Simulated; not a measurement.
**Molecular dynamics of Ge$_{2}$H$_{6}$**

input.yaml

```yaml
crystal:
  periodic: [false, false, false]
  atoms:
    - { symbol: Ge, position_ang: [-0.000276, -0.000182, -0.018217] }
    - { symbol: Ge, position_ang: [0.000732, 0.000197, 2.419424] }
    - { symbol: H, position_ang: [-1.434774, -0.236497, 2.960937] }
    - { symbol: H, position_ang: [0.922789, -1.124311, 2.962783] }
    - { symbol: H, position_ang: [0.513075, 1.361088, 2.962999] }
    - { symbol: H, position_ang: [1.440903, 0.197976, -0.560107] }
    - { symbol: H, position_ang: [-0.891916, 1.148418, -0.561968] }
    - { symbol: H, position_ang: [-0.548833, -1.346689, -0.562249] }
basis:
  gaussian: { orbitals: def2-SVP }
hamiltonian:
  xc: pbe
md:
  timestep: 0.5
  n_steps: 166
  ensemble: nvt_langevin
  temperature: 700.0
  initial_velocities: maxwell_boltzmann
  seed: 497841
  friction: 0.001
```

Command:

```bash
$ dft run input.yaml --threads 2 --pin off --max-ram 3072MiB --backend cpu --events-out ev --progress --plain --runs-dir out
```

It starts from a relaxed structure.

Output, in part (one step line in 2, the closing report, with atoms numbered from 0):

```
md step     0: t =     0.00 fs  T =   612.5 K  F+E_penalty+E_count = -113102.13623775 eV  E_kin = 0.633374 eV  (22 SCF iters)
md step     2: t =     1.00 fs  T =   586.9 K  F+E_penalty+E_count = -113102.10451763 eV  E_kin = 0.606893 eV  (23 SCF iters)
md step     4: t =     2.00 fs  T =   489.5 K  F+E_penalty+E_count = -113102.02232748 eV  E_kin = 0.506221 eV  (23 SCF iters)
md step     6: t =     3.00 fs  T =   399.4 K  F+E_penalty+E_count = -113101.93442563 eV  E_kin = 0.412989 eV  (23 SCF iters)
md step     8: t =     4.00 fs  T =   348.3 K  F+E_penalty+E_count = -113101.87992579 eV  E_kin = 0.360152 eV  (23 SCF iters)
md step    10: t =     5.00 fs  T =   344.8 K  F+E_penalty+E_count = -113101.86964279 eV  E_kin = 0.356572 eV  (23 SCF iters)
md step    12: t =     6.00 fs  T =   366.7 K  F+E_penalty+E_count = -113101.87445137 eV  E_kin = 0.379243 eV  (23 SCF iters)
md step    14: t =     7.00 fs  T =   348.4 K  F+E_penalty+E_count = -113101.86045933 eV  E_kin = 0.360255 eV  (23 SCF iters)
md step    16: t =     8.00 fs  T =   301.5 K  F+E_penalty+E_count = -113101.81387230 eV  E_kin = 0.311813 eV  (23 SCF iters)
md step    18: t =     9.00 fs  T =   241.0 K  F+E_penalty+E_count = -113101.74467739 eV  E_kin = 0.249171 eV  (23 SCF iters)
md step    20: t =    10.00 fs  T =   175.7 K  F+E_penalty+E_count = -113101.67804494 eV  E_kin = 0.181709 eV  (23 SCF iters)
md step    22: t =    11.00 fs  T =   147.1 K  F+E_penalty+E_count = -113101.63823171 eV  E_kin = 0.152113 eV  (23 SCF iters)
md step    24: t =    12.00 fs  T =   151.8 K  F+E_penalty+E_count = -113101.63932143 eV  E_kin = 0.156923 eV  (24 SCF iters)
md step    26: t =    13.00 fs  T =   194.2 K  F+E_penalty+E_count = -113101.68481851 eV  E_kin = 0.200855 eV  (23 SCF iters)
md step    28: t =    14.00 fs  T =   273.8 K  F+E_penalty+E_count = -113101.75862877 eV  E_kin = 0.283167 eV  (23 SCF iters)
md step    30: t =    15.00 fs  T =   364.1 K  F+E_penalty+E_count = -113101.83761510 eV  E_kin = 0.376466 eV  (23 SCF iters)
md step    32: t =    16.00 fs  T =   401.4 K  F+E_penalty+E_count = -113101.89084779 eV  E_kin = 0.415087 eV  (23 SCF iters)
md step    34: t =    17.00 fs  T =   418.8 K  F+E_penalty+E_count = -113101.89662431 eV  E_kin = 0.433054 eV  (23 SCF iters)
md step    36: t =    18.00 fs  T =   372.8 K  F+E_penalty+E_count = -113101.86207685 eV  E_kin = 0.385478 eV  (23 SCF iters)
md step    38: t =    19.00 fs  T =   341.2 K  F+E_penalty+E_count = -113101.82618022 eV  E_kin = 0.352823 eV  (23 SCF iters)
md step    40: t =    20.00 fs  T =   345.5 K  F+E_penalty+E_count = -113101.82527132 eV  E_kin = 0.357225 eV  (24 SCF iters)
md step    42: t =    21.00 fs  T =   383.6 K  F+E_penalty+E_count = -113101.86527905 eV  E_kin = 0.396659 eV  (23 SCF iters)
md step    44: t =    22.00 fs  T =   432.6 K  F+E_penalty+E_count = -113101.91614213 eV  E_kin = 0.447341 eV  (23 SCF iters)
md step    46: t =    23.00 fs  T =   453.6 K  F+E_penalty+E_count = -113101.94215205 eV  E_kin = 0.469092 eV  (23 SCF iters)
md step    48: t =    24.00 fs  T =   440.3 K  F+E_penalty+E_count = -113101.92233130 eV  E_kin = 0.455311 eV  (23 SCF iters)
md step    50: t =    25.00 fs  T =   389.8 K  F+E_penalty+E_count = -113101.86199961 eV  E_kin = 0.403076 eV  (23 SCF iters)
md step    52: t =    26.00 fs  T =   310.1 K  F+E_penalty+E_count = -113101.78445760 eV  E_kin = 0.320643 eV  (23 SCF iters)
md step    54: t =    27.00 fs  T =   253.0 K  F+E_penalty+E_count = -113101.72430484 eV  E_kin = 0.261595 eV  (23 SCF iters)
md step    56: t =    28.00 fs  T =   239.5 K  F+E_penalty+E_count = -113101.70422636 eV  E_kin = 0.247618 eV  (22 SCF iters)
md step    58: t =    29.00 fs  T =   258.3 K  F+E_penalty+E_count = -113101.73133404 eV  E_kin = 0.267061 eV  (23 SCF iters)
md step    60: t =    30.00 fs  T =   328.9 K  F+E_penalty+E_count = -113101.79357966 eV  E_kin = 0.340082 eV  (23 SCF iters)
md step    62: t =    31.00 fs  T =   407.5 K  F+E_penalty+E_count = -113101.86351202 eV  E_kin = 0.421397 eV  (23 SCF iters)
md step    64: t =    32.00 fs  T =   453.5 K  F+E_penalty+E_count = -113101.90726792 eV  E_kin = 0.468933 eV  (23 SCF iters)
md step    66: t =    33.00 fs  T =   467.0 K  F+E_penalty+E_count = -113101.91022218 eV  E_kin = 0.482930 eV  (23 SCF iters)
md step    68: t =    34.00 fs  T =   449.8 K  F+E_penalty+E_count = -113101.87968934 eV  E_kin = 0.465112 eV  (23 SCF iters)
md step    70: t =    35.00 fs  T =   418.3 K  F+E_penalty+E_count = -113101.84455829 eV  E_kin = 0.432607 eV  (23 SCF iters)
md step    72: t =    36.00 fs  T =   397.2 K  F+E_penalty+E_count = -113101.84073873 eV  E_kin = 0.410697 eV  (23 SCF iters)
md step    74: t =    37.00 fs  T =   436.3 K  F+E_penalty+E_count = -113101.88044364 eV  E_kin = 0.451165 eV  (23 SCF iters)
md step    76: t =    38.00 fs  T =   478.6 K  F+E_penalty+E_count = -113101.93692890 eV  E_kin = 0.494927 eV  (23 SCF iters)
md step    78: t =    39.00 fs  T =   510.4 K  F+E_penalty+E_count = -113101.97031147 eV  E_kin = 0.527832 eV  (22 SCF iters)
md step    80: t =    40.00 fs  T =   483.1 K  F+E_penalty+E_count = -113101.95441561 eV  E_kin = 0.499584 eV  (23 SCF iters)
md step    82: t =    41.00 fs  T =   417.1 K  F+E_penalty+E_count = -113101.89297644 eV  E_kin = 0.431295 eV  (24 SCF iters)
md step    84: t =    42.00 fs  T =   356.6 K  F+E_penalty+E_count = -113101.80711778 eV  E_kin = 0.368802 eV  (23 SCF iters)
md step    86: t =    43.00 fs  T =   272.3 K  F+E_penalty+E_count = -113101.72706655 eV  E_kin = 0.281617 eV  (23 SCF iters)
md step    88: t =    44.00 fs  T =   233.6 K  F+E_penalty+E_count = -113101.67688366 eV  E_kin = 0.241560 eV  (23 SCF iters)
md step    90: t =    45.00 fs  T =   226.1 K  F+E_penalty+E_count = -113101.66881904 eV  E_kin = 0.233812 eV  (23 SCF iters)
md step    92: t =    46.00 fs  T =   243.7 K  F+E_penalty+E_count = -113101.69664054 eV  E_kin = 0.251997 eV  (23 SCF iters)
md step    94: t =    47.00 fs  T =   282.6 K  F+E_penalty+E_count = -113101.73891194 eV  E_kin = 0.292206 eV  (23 SCF iters)
md step    96: t =    48.00 fs  T =   312.8 K  F+E_penalty+E_count = -113101.76466905 eV  E_kin = 0.323486 eV  (23 SCF iters)
md step    98: t =    49.00 fs  T =   312.4 K  F+E_penalty+E_count = -113101.75376798 eV  E_kin = 0.323038 eV  (23 SCF iters)
md step   100: t =    50.00 fs  T =   269.6 K  F+E_penalty+E_count = -113101.71238254 eV  E_kin = 0.278742 eV  (23 SCF iters)
md step   102: t =    51.00 fs  T =   236.9 K  F+E_penalty+E_count = -113101.67157725 eV  E_kin = 0.244974 eV  (23 SCF iters)
md step   104: t =    52.00 fs  T =   225.9 K  F+E_penalty+E_count = -113101.67478081 eV  E_kin = 0.233623 eV  (23 SCF iters)
md step   106: t =    53.00 fs  T =   283.1 K  F+E_penalty+E_count = -113101.73804067 eV  E_kin = 0.292761 eV  (23 SCF iters)
md step   108: t =    54.00 fs  T =   384.3 K  F+E_penalty+E_count = -113101.83348647 eV  E_kin = 0.397381 eV  (23 SCF iters)
md step   110: t =    55.00 fs  T =   481.6 K  F+E_penalty+E_count = -113101.92058107 eV  E_kin = 0.497974 eV  (23 SCF iters)
md step   112: t =    56.00 fs  T =   536.2 K  F+E_penalty+E_count = -113101.96779949 eV  E_kin = 0.554515 eV  (22 SCF iters)
md step   114: t =    57.00 fs  T =   555.5 K  F+E_penalty+E_count = -113101.96743035 eV  E_kin = 0.574479 eV  (23 SCF iters)
md step   116: t =    58.00 fs  T =   509.6 K  F+E_penalty+E_count = -113101.93448752 eV  E_kin = 0.526932 eV  (23 SCF iters)
md step   118: t =    59.00 fs  T =   460.1 K  F+E_penalty+E_count = -113101.89332659 eV  E_kin = 0.475730 eV  (23 SCF iters)
md step   120: t =    60.00 fs  T =   436.3 K  F+E_penalty+E_count = -113101.86560043 eV  E_kin = 0.451212 eV  (23 SCF iters)
md step   122: t =    61.00 fs  T =   436.4 K  F+E_penalty+E_count = -113101.86313696 eV  E_kin = 0.451291 eV  (23 SCF iters)
md step   124: t =    62.00 fs  T =   465.1 K  F+E_penalty+E_count = -113101.88819238 eV  E_kin = 0.480926 eV  (24 SCF iters)
md step   126: t =    63.00 fs  T =   513.6 K  F+E_penalty+E_count = -113101.92428030 eV  E_kin = 0.531130 eV  (22 SCF iters)
md step   128: t =    64.00 fs  T =   542.0 K  F+E_penalty+E_count = -113101.93783036 eV  E_kin = 0.560509 eV  (22 SCF iters)
md step   130: t =    65.00 fs  T =   522.1 K  F+E_penalty+E_count = -113101.90056675 eV  E_kin = 0.539937 eV  (23 SCF iters)
md step   132: t =    66.00 fs  T =   426.7 K  F+E_penalty+E_count = -113101.81025399 eV  E_kin = 0.441278 eV  (23 SCF iters)
md step   134: t =    67.00 fs  T =   339.2 K  F+E_penalty+E_count = -113101.70258967 eV  E_kin = 0.350761 eV  (23 SCF iters)
md step   136: t =    68.00 fs  T =   272.7 K  F+E_penalty+E_count = -113101.63723710 eV  E_kin = 0.281957 eV  (23 SCF iters)
md step   138: t =    69.00 fs  T =   290.3 K  F+E_penalty+E_count = -113101.64603498 eV  E_kin = 0.300161 eV  (23 SCF iters)
md step   140: t =    70.00 fs  T =   357.9 K  F+E_penalty+E_count = -113101.70744173 eV  E_kin = 0.370056 eV  (23 SCF iters)
md step   142: t =    71.00 fs  T =   423.9 K  F+E_penalty+E_count = -113101.76978137 eV  E_kin = 0.438307 eV  (23 SCF iters)
md step   144: t =    72.00 fs  T =   463.8 K  F+E_penalty+E_count = -113101.79406987 eV  E_kin = 0.479573 eV  (23 SCF iters)
md step   146: t =    73.00 fs  T =   438.6 K  F+E_penalty+E_count = -113101.77036017 eV  E_kin = 0.453597 eV  (23 SCF iters)
md step   148: t =    74.00 fs  T =   389.7 K  F+E_penalty+E_count = -113101.71912996 eV  E_kin = 0.402976 eV  (24 SCF iters)
md step   150: t =    75.00 fs  T =   352.9 K  F+E_penalty+E_count = -113101.67038836 eV  E_kin = 0.364893 eV  (24 SCF iters)
md step   152: t =    76.00 fs  T =   308.2 K  F+E_penalty+E_count = -113101.64518913 eV  E_kin = 0.318751 eV  (24 SCF iters)
md step   154: t =    77.00 fs  T =   313.0 K  F+E_penalty+E_count = -113101.65755994 eV  E_kin = 0.323658 eV  (24 SCF iters)
md step   156: t =    78.00 fs  T =   365.6 K  F+E_penalty+E_count = -113101.70621810 eV  E_kin = 0.378041 eV  (23 SCF iters)
md step   158: t =    79.00 fs  T =   434.7 K  F+E_penalty+E_count = -113101.77233167 eV  E_kin = 0.449535 eV  (23 SCF iters)
md step   160: t =    80.00 fs  T =   461.4 K  F+E_penalty+E_count = -113101.81979157 eV  E_kin = 0.477157 eV  (23 SCF iters)
md step   162: t =    81.00 fs  T =   466.4 K  F+E_penalty+E_count = -113101.81564902 eV  E_kin = 0.482337 eV  (23 SCF iters)
md step   164: t =    82.00 fs  T =   396.7 K  F+E_penalty+E_count = -113101.75274999 eV  E_kin = 0.410223 eV  (23 SCF iters)
md step   166: t =    83.00 fs  T =   311.8 K  F+E_penalty+E_count = -113101.66018046 eV  E_kin = 0.322416 eV  (24 SCF iters)
Total energy: -113101.66021807 eV, -4156.4093499552 hartree
Atom 0 at     0.152189     0.060976     0.003191 Å, force    -0.240409     2.647377     0.790491 eV/Å
Atom 1 at    -0.201526    -0.089057     2.512911 Å, force     1.234253    -1.062930    -1.835627 eV/Å
Atom 2 at    -1.641004     0.046808     2.705463 Å, force    -1.707255     0.328598     0.346551 eV/Å
Atom 3 at     0.167170    -1.536966     2.850401 Å, force     0.143583    -0.279389     0.299556 eV/Å
Atom 4 at     0.623896     0.874929     3.296425 Å, force     0.499929     0.672045     0.471966 eV/Å
Atom 5 at     1.163929     1.252740    -0.368564 Å, force    -0.020922    -0.648875     0.352474 eV/Å
Atom 6 at    -1.105121     0.914170    -0.482753 Å, force     0.096684    -0.788880    -0.040325 eV/Å
Atom 7 at     0.560176    -1.094621    -0.854058 Å, force    -0.005862    -0.867945    -0.385087 eV/Å
Dipole moment:    -0.019446    -0.082924     0.133469 e Å
```

The run went to its last step. The mean temperature of the second half is 46 % below the set value. A run of 0.083 ps of so small a system gives no equilibrium averages.

The same pairs are bonded in the first frame and the last. Pairs count as bonded within 1.25 times the sum of covalent radii (0.12 Å more for H–H).

Last frame:

```xyz
8
Properties=species:S:1:pos:R:3
Ge 0.152 0.061 0.003
Ge -0.202 -0.089 2.513
H -1.641 0.047 2.705
H 0.167 -1.537 2.850
H 0.624 0.875 3.296
H 1.164 1.253 -0.369
H -1.105 0.914 -0.483
H 0.560 -1.095 -0.854
```

The run took 3.6 min on 2 threads of Arm Neoverse V1 (shared host), peak memory 0.13 GiB.
